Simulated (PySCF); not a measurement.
**Highest orbital energy against ionisation energy along group 16**

Calculated with PySCF 2.14, no spin-orbit coupling. Each cell gives −ε(HOMO) / ΔSCF in eV; NIST values include spin-orbit coupling, (s) semi-empirical, (t) theoretical.

```json
{"species": "O⁺ (x2c-TZVPPall, spin-free X2C)", "UHF": "36.203 / 34.573", "LDA": "26.427 / 35.573", "PBE": "26.360 / 35.271", "PBE0": "28.971 / 35.306", "r2SCAN": "27.288 / 35.477", "NIST (lowest levels)": "35.121"}
{"species": "S⁺ (x2c-TZVPPall, spin-free X2C)", "UHF": "23.453 / 22.704", "LDA": "17.890 / 23.391", "PBE": "17.927 / 23.312", "PBE0": "19.492 / 23.375", "r2SCAN": "18.472 / 23.497", "NIST (lowest levels)": "23.338"}
{"species": "Se⁺ (x2c-TZVPPall, spin-free X2C)", "UHF": "21.438 / 20.850", "LDA": "16.456 / 21.478", "PBE": "16.421 / 21.316", "PBE0": "17.866 / 21.409", "r2SCAN": "16.932 / 21.591", "NIST (lowest levels)": "21.196 ± 0.01"}
{"species": "Te⁺ (x2c-TZVPPall, spin-free X2C)", "UHF": "18.842 / 18.361", "LDA": "14.635 / 18.947", "PBE": "14.551 / 18.758", "PBE0": "15.811 / 18.858", "r2SCAN": "15.006 / 18.990", "NIST (lowest levels)": "18.6 ± 0.4"}
{"species": "Po⁺ (x2c-TZVPPall, spin-free X2C)", "UHF": "17.959 / 17.520", "LDA": "13.949 / 18.093", "PBE": "13.849 / 17.885", "PBE0": "15.059 / 17.989", "r2SCAN": "14.288 / 18.108", "NIST (lowest levels)": "19.3 ± 1.7 (s)"}
```

Question: How far is −ε(HOMO) from ΔSCF on average for each method, and why?

Answer: UHF 0.78 eV; LDA -5.62 eV; PBE -5.49 eV; PBE0 -3.95 eV; r2SCAN -5.13 eV. Hartree-Fock orbital energies lack relaxation and so exceed the ΔSCF value; semilocal functionals have convex E(N) from self-interaction, so their HOMO lies far too high; exact exchange moves hybrids part of the way back.
